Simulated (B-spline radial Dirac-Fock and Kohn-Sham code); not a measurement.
Core and valence levels of Sg⁸⁴⁺

System: seaborgium as Sg⁸⁴⁺, [Ar] 3d4 (predicted ground configuration); nuclear rms radius 5.9666 fm (A = 269).

These are calculated numbers from a radial B-spline solver; the model is Dirac-Fock energy differences between relaxed states, corrected for Breit and QED terms. Electron correlation is not included. Energies are counted from the vacuum level.

All terms are in eV, carry their sign (relaxation lowers the binding energy) and add up to the binding energy; ⟨r⟩ is the mean radius of the orbital in the initial state.

| subshell | −ε (Koopmans) | relaxation | Gaunt | retardation | self-energy | vacuum polarisation | binding energy | ⟨r⟩ (bohr) |
| --- | --- | --- | --- | --- | --- | --- | --- | --- |
| 1s | 173570.8 | -56.08 | -881.99 | 85.10 | -628.30 | 197.99 | 172287.5 | 0.011 |
| 2s | 40343.7 | -15.47 | -117.24 | 9.57 | -116.30 | 36.39 | 40140.7 | 0.044 |
| 2p1/2 | 39383.0 | -20.66 | -190.02 | 13.15 | -21.07 | 7.46 | 39171.9 | 0.035 |
| 2p3/2 | 31315.0 | -13.84 | -106.87 | 27.22 | -11.47 | -0.83 | 31209.3 | 0.047 |
| 3s | 15368.1 | -2.23 | -29.30 | 3.02 | -29.60 | 9.47 | 15319.5 | 0.113 |
| 3p1/2 | 14960.1 | -2.94 | -45.74 | 3.23 | -6.57 | 2.26 | 14910.4 | 0.105 |
| 3p3/2 | 12842.7 | -1.84 | -26.41 | 7.48 | -3.99 | -0.22 | 12817.7 | 0.124 |
| 3d | 12107.8 | -2.48 | -15.82 | 2.84 | 0.37 | -0.24 | 12092.5 | 0.111 |

For the deepest level, K (1s), the Breit terms make up -0.463 % of the binding energy, QED -0.250 % and orbital relaxation -0.033 %.

Spin-orbit splittings: 2p 7962.6 eV, 3p 2092.6 eV.

Going to the tabulated ground configuration of the next ion removes an electron from M4,5 (3d), computed at 12092.5 eV. NIST lists 12320 ± 200 eV as the ionisation energy of this species (theoretical), +227.51 eV from the computed value. Where a p, d or f shell is open in either ion the computed value averages over both j values and all terms, while the table refers to the lowest levels; that difference holds spin-orbit splitting (largest in heavy or highly charged ions), term energies where several electrons share open shells, and correlation, and it can reach 10 % or more.
